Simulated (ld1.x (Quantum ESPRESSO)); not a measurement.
**Pseudopotential generation for La (Z = 57): PAW, LDA (PZ), fully relativistic.**

lanthanum, PAW, made with ld1.x (Quantum ESPRESSO) 7.5 (LDA (PZ), fully relativistic). Core [Kr] 4d10, reference 4f0 5s2 5p6 5d1 6s1 6p0 (charge +1). Waves: 5s (bound): rcut 1.95, rcutus 2.25 bohr; 6s (bound): rcut 1.95, rcutus 2.25 bohr; 5p (bound): rcut 2.30, rcutus 2.80 bohr; 6p (bound, empty): rcut 2.30, rcutus 2.80 bohr; 5d (bound): rcut 2.65, rcutus 2.85 bohr; 5d channel at 1.45 Ry: rcut 2.65, rcutus 2.85 bohr; 4f (bound, empty): rcut 1.55, rcutus 1.85 bohr; 4f channel at 0.55 Ry: rcut 1.55, rcutus 1.85 bohr. Local part: all-electron potential smoothed inside 2.50 bohr (lloc = -2). Core correction: Bessel-smoothed model core inside 1.05 bohr. Augmentation charge: BESSEL, radius 1.75 bohr.

Open shells are filled in proportion to 2j + 1 (rel_dist='average').

Q: Does the generator finish with these settings?

A: Yes, a potential is produced and its reference levels are reproduced.

Q: Tests: 4f0 5s2 5p6 5d1 6s2 6p0; 4f0 5s2 5p6 5d1 6s0 6p0; 4f0 5s2 5p6 5d0 6s0 6p0; 4f0 5s2 5p5 5d1 6s2 6p0; 4f0 5s2 5p6 5d2 6s1 6p0; 4f0 5s2 5p6 5d1 6s1.5 6p0; 4f0 5s2 5p6 5d1 6s0 6p1. Which has the largest error in its energy relative to the reference configuration, and how large is it?

A: 4f0 5s2 5p6 5d1 6s0 6p1, with +5.4 meV (all-electron minus pseudo) on +3.05 eV.

The ghost test of this file was not conclusive.

Time and hardware: the run behind this took 5.2 s (wall time) on one thread (processor not recorded).
